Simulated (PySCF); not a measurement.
**²⁹Si chemical shifts**

[PySCF: coordinates at the GFN2-xTB level; GIAO PBE0/pcSseg-1 shieldings; no relativistic terms; no solvent; single conformer; fast rotation and ring inversion assumed for equivalent nuclei]

Shieldings were converted by a linear fit to measured shifts: ²⁹Si: δ = 279.94 − 0.822σ (rms 8.9 ppm, 72 shifts, 25.8 ppm with the 6 outliers that the fit left out vs TMS, solution or neat liquid). Occasional misses reach two or three times the rms, and more in compound classes unlike the fitted ones.

**Question.** Give the ²⁹Si shifts of `Cl[C@@H]1C[SiH2]O[Si@H]1Cl`, `[SiH3]C[C@@]1(Cl)[C@@H]2[C@@H](Cl)[C@@H]21`.

**Answer.** 
| compound | environment | δ (ppm) |
| --- | --- | --- |
| [Cl:1][C@@H:2]1[CH2:3][SiH2:4][O:5][Si@H:6]1[Cl:7] | Si6: silicon bonded to C, Cl, O, H, in a 5-membered ring | -4.0 |
| [Cl:1][C@@H:2]1[CH2:3][SiH2:4][O:5][Si@H:6]1[Cl:7] | Si4: silicon bonded to C, O, 2 H, in a 5-membered ring | -10.4 |
| [SiH3]C[C@@]1(Cl)[C@@H]2[C@@H](Cl)[C@@H]21 | silicon bonded to C, 3 H | -64.6 |

**Question.** Match the shifts 5.6, -17.0, -34.4, -56.0, -67.4 ppm to `C[C@@H](C[SiH3])C1[C@H](F)[C@H]1F`, `C#CC[C@](F)(C#CC)[SiH2]C`, `CC(C)[C@H]([SiH3])/C(F)=C/F`, `CCC[Si@@H](F)C/C=C/F`, `C[Si@@H](Cl)C1=C(Cl)CC1`.

**Answer.** 5.6: CCC[Si@@H](F)C/C=C/F (silicon bonded to 2 C, F, H); -17.0: C[Si@@H](Cl)C1=C(Cl)CC1 (silicon bonded to 2 C, Cl, H); -34.4: C#CC[C@](F)(C#CC)[SiH2]C (silicon bonded to 2 C, 2 H); -56.0: CC(C)[C@H]([SiH3])/C(F)=C/F (silicon bonded to C, 3 H); -67.4: C[C@@H](C[SiH3])C1[C@H](F)[C@H]1F (silicon bonded to C, 3 H).

Run times: 7 timed runs behind this (PBE0/pcSseg-1 NMR shielding; inputs of 13 to 21 atoms) took 44 s to 2.5 min of wall time each (median 60 s), on one thread of various Arm Neoverse and Intel Xeon processors. The hosts were shared with other jobs.
